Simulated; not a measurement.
Consider the formal exchange of groups at a B–C bond: `F[SiH2]BC[SiH3]` + `BC` → `BCB[SiH2]F` + `C[SiH3]`.

Computed with an electronic-structure code on PBE0-D4/def2-TZVP structures; ΔE is electronic, products minus reactants. CBS: MP2 limit from def2 TZ/QZ plus the TZ coupled-cluster correction, frozen cores. This one scheme is used for every species. One conformer a species, not always the lowest.

```tsv
species	CCSD(T)/CBS(def2) energy (Eh)
`F[SiH2]BC[SiH3]`	-745.65137
`BC`	-65.83255
`BCB[SiH2]F`	-480.74436
`C[SiH3]`	-330.73916
```

Question: Work out ΔE.

Answer: ΔE = (-480.74436) + (-330.73916) − (-745.65137) − (-65.83255) = 0.00040 Eh = +1.1 kJ/mol.

Largest T1 diagnostic among the species: 0.013.

The D4 term adds +3.6 kJ/mol with B3LYP and +2.1 kJ/mol with PBE0; it sums over pairs of atoms, weighted by their polarisabilities, and B3LYP, whose exchange is more repulsive, gets the larger term.

B3LYP here is the variant with VWN-RPA as its local correlation; programs differ in this.

Wall times of runs on species here: PBE0-D4/def2-TZVP vibrational analysis (3 runs), 18 to 87 s each. They ran on 2 to 4 threads of Arm Neoverse V2 (where recorded). Some shared hosts; development build.
